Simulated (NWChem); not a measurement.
```
             SMILES   formula  geometry optimised at
-  ----------------  --------  ---------------------
A    [OH][Cd][GeH3]   CdGeH4O          PBE0/def2-SVP
B     [GeH3][Be][I]   BeGeH3I          PBE0/def2-SVP
C        [SnH3][OH]     SnH4O    PBE-D3(BJ)/def2-SVP
D  C=[CH][SnH2][Cl]  C2H5ClSn    PBE-D3(BJ)/def2-SVP
```

Question: Rank by dipole moment, lowest first, as NWChem gives it at M06-2X/def2-SVP; def2 core potentials past Kr. Flexible species stand in one conformer each, which need not be the lowest.

Answer: B (0.11 D), A (1.56 D), C (1.97 D), D (2.84 D)
